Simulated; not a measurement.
Series [CuX4]-: PBE-D4/def2-TZVPD single points on relaxed structures, gas phase. Singlets are spin-restricted. Names give formal oxidation states. A dash marks a value that wasn't run or was left out as unsound. The structures are stationary points that may keep the symmetry of their start. Remarks come from the PBE and PBE0 runs and from stability tests at other levels; not every state was tested. A HOMO above zero means that the electron is unbound at that level and held by the basis, or that self-interaction error raises the level; the energy of removing that electron tells which. HOMO above LUMO (over both spins in singlets and doublets, within one spin in higher multiplets; at PBE or PBE0), or a gap under 0.15 eV within one spin, warns that the state may not be the lowest or that an electron is smeared out.

```
             species  atoms    state             geometry  HOMO (eV)  LUMO (eV)  gap (eV)  vertical IE (eV)  lowest of the spins relaxed  point group (within 0.1 Å)                                                                                                                                                                               remarks
   [CuCl4]- (CuCl4⁻)      5  singlet  r2SCAN-D4/def2-SVPD      -2.24      -1.74      0.50              4.83  singlet, of singlet/triplet                         D4h                                                                                                                                                                  restricted, untested
     [CuF4]- (CuF4⁻)      5  singlet  r2SCAN-D4/def2-SVPD      -2.62      -0.91      1.71              6.13  singlet, of singlet/triplet                         D4h                                                                                                                        gap within one spin near zero at PBE or PBE0 (neutral doublet)
[Cu(OH)4]- (CuO4H4⁻)      9  singlet    PBE0-D4/def2-SVPD      -0.88          –         –                 –  singlet, of singlet/triplet                         C4h  gap within one spin near zero at PBE or PBE0 (neutral doublet), HOMO above LUMO (neutral doublet), HOMO above zero (triplet), gap within one spin near zero at PBE or PBE0 (triplet)
[Cu(CN)4]- (CuC4N4⁻)      9  singlet  r2SCAN-D4/def2-SVPD      -4.40      -0.97      3.43              6.86  singlet, of singlet/triplet                         D4h                                                                                                                        gap within one spin near zero at PBE or PBE0 (neutral doublet)
 [CuMe4]- (C4H12Cu⁻)     17  singlet     PBE-D4/def2-SVPD      -0.56          –         –              3.08  singlet, of singlet/triplet                           –                                                                                             gap within one spin near zero at PBE or PBE0 (neutral doublet), HOMO above zero (triplet)
```

The gap (eV) runs from 0.50 ([CuCl4]-) to 3.43 ([Cu(CN)4]-). The vertical IE (eV) runs from 3.08 ([CuMe4]-) to 6.86 ([Cu(CN)4]-).

Wall time of the runs, where recorded: PBE-D4/def2-TZVPD single point (14 runs, 5 to 17 atoms), 1.8 to 17 s each; PBE0-D4/def2-TZVPD single point (5 runs, 5 to 17 atoms), 2.8 to 9 s each; r2SCAN-D4/def2-SVPD relaxation (3 runs, 5 to 9 atoms), 4.8 to 8 s each; PBE0-D4/def2-SVPD relaxation (9 atoms), 13 s; PBE-D4/def2-SVPD relaxation (17 atoms), 15 s. They ran on 4 threads of various Arm Neoverse and Intel Xeon processors. Launch command of the longest: `dft run in.yaml --threads 4 --pin off --events-out ev --progress --plain --max-ram 3916MiB`. Each time covers all that its run computed. The hosts were shared with other jobs. The program was a development build.
